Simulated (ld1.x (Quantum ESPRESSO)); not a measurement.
## Hf: TM pseudisation with BLYP, scalar-relativistic reference atom.

hafnium (Hf), norm-conserving Troullier–Martins (Kleinman–Bylander form), made with ld1.x (Quantum ESPRESSO) 7.5 (BLYP, scalar-relativistic). Core [Kr] 4d10 4f14, reference 5s2 5p6 5d2 6s1 6p1. Waves: 5s (bound): rc 1.15 bohr; 5p (bound): rc 1.35 bohr; 5d (bound): rc 2.80 bohr. Local part: all-electron potential smoothed inside 1.70 bohr (lloc = -1). Core correction: a·sin(br)/r model core, default radius (core density twice the valence density).

Occupied shells without a wave of their own: 6p, 6s. They enter only through the test configuration that unscreens the potential, and ld1.x also counts them in the model core charge.

All-electron outer shells of the reference configuration (BLYP, scalar-relativistic, ld1.x):

```json
{"shell": "4d", "level (eV)": "-207.82", "outermost node (bohr)": "0.23", "outermost maximum (bohr)": "0.47"}
{"shell": "5s", "level (eV)": "-68.28", "outermost node (bohr)": "0.55", "outermost maximum (bohr)": "1.01"}
{"shell": "5p", "level (eV)": "-36.83", "outermost node (bohr)": "0.60", "outermost maximum (bohr)": "1.16"}
{"shell": "4f", "level (eV)": "-18.04", "outermost node (bohr)": "–", "outermost maximum (bohr)": "0.45"}
{"shell": "6s", "level (eV)": "-5.91", "outermost node (bohr)": "1.36", "outermost maximum (bohr)": "2.82"}
{"shell": "5d", "level (eV)": "-3.77", "outermost node (bohr)": "0.67", "outermost maximum (bohr)": "1.69"}
{"shell": "6p", "level (eV)": "-1.92", "outermost node (bohr)": "1.65", "outermost maximum (bohr)": "3.95"}
```

**Question.** Estimate the cutoffs (Ry, on a coarse ladder) from which the occupation-weighted sum of valence levels, in a spherical-Bessel basis at the reference potential, stays within 10 and 1 mRy of its value at 400 Ry.

**Answer.** 100 Ry and 180 Ry.

**Question.** What does a ghost test show?

**Answer.** No extra level below or beside the all-electron valence levels (s, p, d, f tested).

**Question.** Which valence shell sets the plane-wave cutoff?

**Answer.** 5s: its level needs 160 Ry to come within 1 mRy, against 100 Ry for 5p.

**Question.** Tests: 5s2 5p6 5d2 6s2 6p0; 5s2 5p6 5d2 6s1 6p0; 5s2 5p6 5d2 6s0 6p0; 5s2 5p6 5d1 6s2 6p1; 5s2 5p5 5d2 6s2 6p0; 5s2 5p6 5d2 6s0 6p1; 5s2 5p6 5d3 6s0 6p0. Which has the largest error in its energy relative to the reference configuration, and how large is it?

**Answer.** 5s2 5p5 5d2 6s2 6p0, with -435 meV (all-electron minus pseudo) on +36.99 eV.

ld1.x takes every shell without a wave as core, so the model core holds the 6p, 6s electrons as well and exchange and correlation see them twice. This cancels in the reference configuration, but the file is broken for other ones, and its errors say nothing about a proper core correction.

Cost: the run behind this needed 2.4 s on one thread (processor not recorded).
